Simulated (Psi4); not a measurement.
C2H3S, doublet, geometry from GFN2-xTB, with bond 5-3 at 1.6 times its length. Base run: HF/def2-SV(P) (Psi4).

Geometry (Å):
```xyz
6

C      0.0529    -0.7236    -0.7757
S     -0.0490    -0.0746     0.8086
C     -0.0353     0.7295    -0.8348
H      0.8360    -1.3717    -1.1163
H      1.3447     1.7249    -1.1952
H     -0.9850     1.1775    -1.0984
```
Charge 0, spin multiplicity 2.
Orbitals are unrestricted.
All else is at Psi4's defaults (density fitting).
Base energy -474.62568 Eh.

The base run was repeated with changes; each row names its change, and settings that it needs were set with it.

| change | ΔE vs base (µEh) | SCF cycles | basis functions |
|---|---|---|---|
| base | 0.0 | 17 | 52 |
| diis_max_vecs = 3 | 0.0 | 39 | 52 |
| e_convergence = 1e-10 | 0.0 | 21 | 52 |
| d_convergence = 1e-8 | 0.0 | 30 | 52 |
| scf_type = cd | -67.7 | 17 | 52 |
| df_basis_scf = cc-pvtz-jkfit | -31.8 | 17 | 52 |
| df_basis_scf = def2-universal-jkfit | 0.0 | 17 | 52 |
| guess = sapgau | 0.0 | 16 | 52 |
| guess = sap | 0.0 | 18 | 52 |
| d_convergence = 1e-4 | 0.2 | 14 | 52 |
| guess = huckel | 0.0 | 18 | 52 |
| scf_type = dfdirj+cosx | -338 | 18 | 52 |
| scf_initial_accelerator = none | 0.0 | 17 | 52 |

Open shells are given as the SCF converged; they aren't shown to be the lowest states, and a large step between rows can be another state.
